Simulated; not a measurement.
Reactions of C3H7Cl (`CC(C)Cl`).

Computed with an electronic-structure code on PBE0-D4/def2-TZVP structures; ΔE is electronic, products minus reactants. CCSD(T)/CBS adds triple-zeta CCSD(T) − MP2 to the extrapolated MP2 energy (def2 sets, frozen cores). This one scheme is used for every species, atoms too. Functionals use def2-TZVPP. B3LYP here is the variant with VWN-RPA as its local correlation; programs differ in this. No spin–orbit coupling; open shells (•) take unrestricted orbitals. Spin–orbit coupling would lower the free atoms: a little for C, Cl. def2 core potentials past Kr. Bonds to Ga, I are less sure, by a few kJ/mol each and by 10 to 20 or more in all where they break to atoms, as the def2 sets lack core-valence functions. Scalar relativity is left out up to krypton. One conformer a species, not always the lowest.

```tsv
reaction	B2PLYP (kJ/mol)	B3LYP-D4 (kJ/mol)	CCSD(T)/CBS(def2) (kJ/mol)
`CC(C)Cl` + `[OH][GaH][Cl]` → `CC(C)[O][GaH][Cl]` + HCl	30	22	27
`CC(C)Cl` + HI → `CC(Cl)I` + CH₄	15	13	12
`CC(C)Cl` → 3 C• + Cl• + 7 H•	4097	4135	4140
`CC(C)Cl` + `N[SiH3]` → `CC(Cl)[SiH2]N` + CH₄	-32	-38	-35
```

Largest T1 diagnostic: 0.013, for `[OH][GaH][Cl]`.

Wall-clock times of runs on species here: CCSD(T)/def2-TZVPP single point (9 runs), 0.25 s to 6.8 min each. They ran on 2 to 4 threads of various AMD EPYC and Arm Neoverse processors (where recorded), plus one NVIDIA H100 GPU for one of the runs. Some shared hosts and GPUs; development build.
